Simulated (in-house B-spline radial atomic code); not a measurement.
Inner levels of uranium as electrons are removed. A shift is the extra binding of the orbital against the neutral atom ([Rn] 5f3 6d1 7s2). The density at the nucleus is averaged over the nuclear charge. Computed with an all-electron radial atomic-structure program (B-spline basis): Dirac-Hartree-Fock, average of the configuration, finite nuclei.

| ion | configuration | shift of 4s1/2 (eV) | shift of 2p1/2 (eV) | shift of 3s1/2 (eV) | radius of 4s1/2 (bohr) | radius of 2p1/2 (bohr) | radius of 3s1/2 (bohr) | Σ<r²> (bohr²) |
| --- | --- | --- | --- | --- | --- | --- | --- | --- |
| U37+ | [Kr] 4d10 4f9 | 1222.85 | 1341.58 | 1311.3 | 0.31215 | 0.04582 | 0.14663 | 3.7884 |
| U38+ | [Kr] 4d10 4f8 | 1291.28 | 1421.4 | 1391.61 | 0.31102 | 0.045821 | 0.14658 | 3.6244 |
| U39+ | [Kr] 4d10 4f7 | 1360.57 | 1502.71 | 1473.31 | 0.30989 | 0.045823 | 0.14653 | 3.4663 |
| U40+ | [Kr] 4d10 4f6 | ? | ? | ? | ? | ? | ? | ? |
| U41+ | [Kr] 4d10 4f5 | 1501.7 | 1669.74 | 1640.81 | 0.30758 | 0.045827 | 0.14642 | 3.1665 |
| U42+ | [Kr] 4d10 4f4 | ? | ? | ? | ? | ? | ? | ? |
| U43+ | [Kr] 4d10 4f3 | 1646.14 | 1842.65 | 1813.71 | 0.30525 | 0.045832 | 0.14629 | 2.8868 |
| U44+ | [Kr] 4d10 4f2 | 1719.59 | 1931.29 | 1902.17 | 0.30407 | 0.045834 | 0.14622 | 2.7539 |
| U45+ | [Kr] 4d10 4f1 | 1793.84 | 2021.4 | 1991.94 | 0.30288 | 0.045836 | 0.14615 | 2.6253 |
| U46+ | [Kr] 4d10 | 1868.89 | 2112.97 | 2083.03 | 0.30169 | 0.045838 | 0.14607 | 2.5008 |
| U47+ | [Kr] 4d9 | 1940.16 | 2210.41 | 2170.95 | 0.30065 | 0.045833 | 0.14597 | 2.3642 |
| U48+ | [Kr] 4d8 | 2011.99 | 2309.03 | 2259.76 | 0.29961 | 0.045827 | 0.14586 | 2.2306 |
| U49+ | [Kr] 4d7 | ? | ? | ? | ? | ? | ? | ? |
| U50+ | [Kr] 4d6 | 2157.32 | 2509.77 | 2440.03 | 0.29755 | 0.045815 | 0.14563 | 1.9719 |
| U51+ | [Kr] 4d5 | 2230.82 | 2611.9 | 2531.48 | 0.29652 | 0.045809 | 0.14552 | 1.8467 |

(1) Fill in the row of U40+.

(2) Fill in the row of U42+.

(3) Fill in the row of U49+.

## Answers

(1) shift of 4s1/2 (eV): 1430.72; shift of 2p1/2 (eV): 1585.49; shift of 3s1/2 (eV): 1556.38; radius of 4s1/2 (bohr): 0.30874; radius of 2p1/2 (bohr): 0.045825; radius of 3s1/2 (bohr): 0.14648; Σ<r²> (bohr²): 3.3138.

(2) shift of 4s1/2 (eV): 1573.51; shift of 2p1/2 (eV): 1755.46; shift of 3s1/2 (eV): 1726.59; radius of 4s1/2 (bohr): 0.30642; radius of 2p1/2 (bohr): 0.04583; radius of 3s1/2 (bohr): 0.14636; Σ<r²> (bohr²): 3.0243.

(3) shift of 4s1/2 (eV): 2084.37; shift of 2p1/2 (eV): 2408.82; shift of 3s1/2 (eV): 2349.46; radius of 4s1/2 (bohr): 0.29858; radius of 2p1/2 (bohr): 0.045821; radius of 3s1/2 (bohr): 0.14575; Σ<r²> (bohr²): 2.0999.

Cost: 16 timed runs behind this needed 0.42 to 2.1 s of wall time each (median 0.91 s), on one thread (processor not recorded).
